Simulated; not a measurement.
`F[C@H]1O[C@H]1[SiH3]` + `NCN` → `NCN[SiH3]` + `FC1CO1`  (ligand exchange at the Si–C bond)

Isolated molecules relaxed with PBE0-D4/def2-TZVP; ΔE leaves out vibrations. CBS: MP2 limit from def2 TZ/QZ plus the TZ coupled-cluster correction, frozen cores. Functionals use def2-TZVPP. B3LYP here is the variant with VWN-RPA as its local correlation; programs differ in this. Each species was taken in one conformer, which may not be the lowest.

```tsv
level	ΔE (kJ/mol)
PBE-D4	-47.5
r2SCAN-D4	-53.3
B3LYP-D4	-55.6
SCS-MP2/def2-TZVPP	-58.3
HF/def2-QZVPP	-67.3
MP2/def2-QZVPP	-57.7
SCS-MP2/def2-QZVPP	-58.7
HF/CBS(def2)	-67.5
```

Task: What does CCSD(T)/CBS give? (Estimate.)

Result: the program gave: -54.3 kJ/mol. The listed levels differ from it by 6.8, 1.0, -1.3, -4.0, -13.0, -3.4, -4.4, -13.2 kJ/mol.

Largest T1 diagnostic among the species: 0.013.

In def2-TZVPP, CCSD(T) changes the Hartree–Fock value by +12.1 kJ/mol (the triples alone add +2.2 kJ/mol) and MP2 changes it by +9.0 kJ/mol. From PBE to PBE0 (25 % exact exchange), in def2-TZVPP and without D4, ΔE moves by −4.9 kJ/mol.

CCSD(T)/CBS has its own doubt, a few kJ/mol and more with outer-core shells, so smaller differences from it don't rank the levels.

Wall-clock times of runs on species here (7 to 12 atoms): PBE-D4/def2-TZVPP single point (4 runs), 1.8 to 2.8 s each on 2 to 4 threads; PBE0-D4/def2-TZVP vibrational analysis (2 runs), 65 to 99 s each on 2 threads. They ran on Arm Neoverse V1 or Arm Neoverse V2 (where recorded). Some hosts were shared, so the times are rough. The program was a development build.
